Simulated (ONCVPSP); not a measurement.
# Building the ONCV potential for Np (Z = 93) (PBEsol, scalar-relativistic).

* Element: neptunium (Np)
* Generator: ONCVPSP 4.0.1
* Type: optimised norm-conserving Vanderbilt (ONCV)
* Functional: PBEsol
* Relativity: scalar-relativistic
* Frozen core: [Xe] 4f14 5d10
* Valence charge: 15
* Reference configuration: 5f4 6s2 6p6 6d1 7s1.5 (charge +0.5)
* Partial waves: 6s+7s: rc 1.90 bohr, ncon 5, nbas 9, qcut 8.3 1/bohr, 2 projectors; 6p: rc 1.85 bohr, ncon 4, nbas 9, qcut 3.5 1/bohr, 1 projector; 6d: rc 3.75 bohr, ncon 5, nbas 9, qcut 4 1/bohr, 2 projectors, debl 2.2 Ha; 5f: rc 1.75 bohr, ncon 4, nbas 9, qcut 10 1/bohr, 3 projectors, debl 2.7 Ha
* Local potential: polynomial inside 1.40 bohr (lpopt 5, dvloc0 2 Ha)
* Core correction: Teter function, fcfact 4.25, rcfact 1.65

All-electron outer shells of the reference configuration (PBEsol, scalar-relativistic, ld1.x):

```tsv
shell	level (eV)	outermost node (bohr)	outermost maximum (bohr)
5d	-107.56	0.42	0.78
6s	-52.98	0.76	1.32
6p	-26.98	0.87	1.58
5f	-7.24	0.43	1.02
7s	-6.84	1.71	3.34
6d	-5.00	1.05	2.32
```

Task: Is a potential produced?

Result: No. ONCVPSP 4.0.1 stopped with "ERROR pspot: first pseudo wave function has node, program will stop": the optimised pseudo-wave of the first projector has a node, so the radial equation cannot be inverted for a potential. It happened in the s channel.

The ONCVPSP run behind this lasted 0.23 s of wall time on one thread (processor not recorded).
